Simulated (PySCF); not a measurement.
Removing the step error of a finite difference

System: H6BNO2Si (SMILES OB(O)N[SiH3]), singlet, geometry from GFN2-xTB. Level: PySCF with HF/6-31G, polarisability. Sums are taken with unrounded values, so a last digit can differ.

Second differences of the energy in a field along z gave a polarisability along z of 30.269 bohr³ at step 0.02 and 30.419 bohr³ at step 0.05 (atomic units).

### Question
Extrapolate to zero step.

### Answer
The leading error of a symmetric difference goes as h², so A(h) = A0 + c h². Then c = (30.419 - (30.269))/(0.05² - 0.02²) = 71.7 (atomic units) and A0 = 30.269 - c × 0.02² = 30.240 bohr³. The analytic value from the same program and level is 30.241 bohr³: the smaller step missed it by 0.028, the extrapolation by -0.001.
